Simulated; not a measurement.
A set of 12 reactions (hydrolysis), with CCSD(T)/CBS values in kJ/mol:

| reaction | ΔE |
| --- | --- |
| `[SiH3]OB(S)Cl` + H₂O → `OB(Cl)O[SiH3]` + H₂S | -63.6 |
| `O[Si](O)(O)[O][Al]([F])[Cl]` + H₂O → `O[Si](O)(O)O` + `[OH][Al]([F])[Cl]` | 24.2 |
| `B[Si](C)(N)F` + H₂O → `B[Si](C)(N)O` + H–F | 51.1 |
| `COB(N)S` + H₂O → `COB(N)O` + H₂S | -57.2 |
| `[Cl][Sn]([Cl])([Cl])[Br]` + H₂O → `[OH][Sn]([Cl])([Cl])[Br]` + HCl | 60.9 |
| `C[SiH](F)CF` + H₂O → `C[SiH](O)CF` + H–F | 43.1 |
| `[SiH3]CC[AsH2]` + H₂O → `OC[AsH2]` + `C[SiH3]` | 56.9 |
| `CCC(Cl)Cl` + H₂O → `CCC(O)Cl` + HCl | 0.1 |
| `[NH2][W]([NH2])(=[S])=[S]` + H₂O → `[NH2][W]([OH])(=[S])=[S]` + NH₃ | -21.8 |
| `CCCCF` + H₂O → `CCCO` + `CF` | 64.7 |
| `SC[SiH2][SbH2]` + H₂O → `OC[SiH2][SbH2]` + H₂S | 60.3 |
| `C[N](C)[AlH][Cl]` + H₂O → `[OH][AlH][Cl]` + `CNC` | -42.2 |

Computed with an electronic-structure code on PBE0-D4/def2-TZVP structures; ΔE is electronic, products minus reactants. CCSD(T)/CBS adds triple-zeta CCSD(T) − MP2 to the extrapolated MP2 energy (def2 sets, frozen cores). This one scheme is used for every species. Functionals use def2-TZVPP. B3LYP here is the variant with VWN-RPA as its local correlation; programs differ in this. Elements past krypton have def2 core potentials. For As, Br, Sb, Sn, W outer-core shells are correlated without core-valence functions, which leaves a few kJ/mol of doubt a bond. Scalar relativity is left out up to krypton. Each species was taken in one conformer, which may not be the lowest.

**Question.** Give the mean, mean absolute and largest difference (level minus CCSD(T)/CBS, kJ/mol) for: PBE-D4, PBE0-D4, B3LYP-D4, ωB97X-V, ωB97M-V, PBE, r2SCAN, B3LYP, HF/def2-TZVPP, MP2/def2-TZVPP, CCSD/def2-TZVPP, CCSD(T)/def2-TZVPP, SCS-MP2/def2-QZVPP, CCSD/CBS(def2). (Best estimate.)

**Answer.** The calculation gave: 
```json
{"level": "PBE-D4", "mean": "-3.4", "mean absolute": "5.6", "largest": "-13.0"}
{"level": "PBE0-D4", "mean": "-2.5", "mean absolute": "3.7", "largest": "-8.5"}
{"level": "B3LYP-D4", "mean": "-5.0", "mean absolute": "5.6", "largest": "-13.8"}
{"level": "ωB97X-V", "mean": "-5.9", "mean absolute": "6.7", "largest": "-12.7"}
{"level": "ωB97M-V", "mean": "-5.0", "mean absolute": "5.4", "largest": "-10.1"}
{"level": "PBE", "mean": "-6.2", "mean absolute": "7.3", "largest": "-19.3"}
{"level": "r2SCAN", "mean": "-6.2", "mean absolute": "7.1", "largest": "-16.0"}
{"level": "B3LYP", "mean": "-9.6", "mean absolute": "11.4", "largest": "-23.7"}
{"level": "HF/def2-TZVPP", "mean": "-11.5", "mean absolute": "14.7", "largest": "-26.8"}
{"level": "MP2/def2-TZVPP", "mean": "0.3", "mean absolute": "2.3", "largest": "4.4"}
{"level": "CCSD/def2-TZVPP", "mean": "-4.8", "mean absolute": "4.9", "largest": "-9.6"}
{"level": "CCSD(T)/def2-TZVPP", "mean": "-3.7", "mean absolute": "3.7", "largest": "-6.8"}
{"level": "SCS-MP2/def2-QZVPP", "mean": "-0.8", "mean absolute": "1.6", "largest": "-3.3"}
{"level": "CCSD/CBS(def2)", "mean": "-1.1", "mean absolute": "1.9", "largest": "-4.3"}
```

The largest T1 diagnostic in the set is 0.022, for `[NH2][W]([OH])(=[S])=[S]` (customary mark 0.02).

CCSD(T)/CBS is a level of theory with its own doubt, and the functionals carry their triple-zeta basis error, so these figures describe this set and don't rank the functionals.

Wall times of runs on species here (2 to 14 atoms): PBE-D4/def2-TZVPP single point (33 runs), 0.2 to 9.5 s each on 2 to 4 threads; B3LYP-D4/def2-TZVPP single point (33 runs), 0.25 to 21 s each on 2 to 4 threads; CCSD(T)/def2-QZVPP single point (9 runs), 0.75 s to 3.2 min each on 2 threads, plus one NVIDIA H100 GPU for 2 of the runs; wB97M-V/def2-TZVPP single point (33 runs), 0.55 to 38 s each on 2 to 4 threads; PBE0-D4/def2-TZVP relaxation (33 runs), 0.6 s to 2.7 min each on 2 to 4 threads, plus one NVIDIA H100 GPU for one of the runs; CCSD(T)/def2-TZVPP single point (33 runs), 0.25 s to 5.5 min each on 2 to 4 threads, plus one NVIDIA H100 GPU for 3 of the runs. They ran on various AMD EPYC, Arm Neoverse and Intel Xeon processors (where recorded). Some hosts and some GPUs were shared, so the times are rough. The program was a development build.
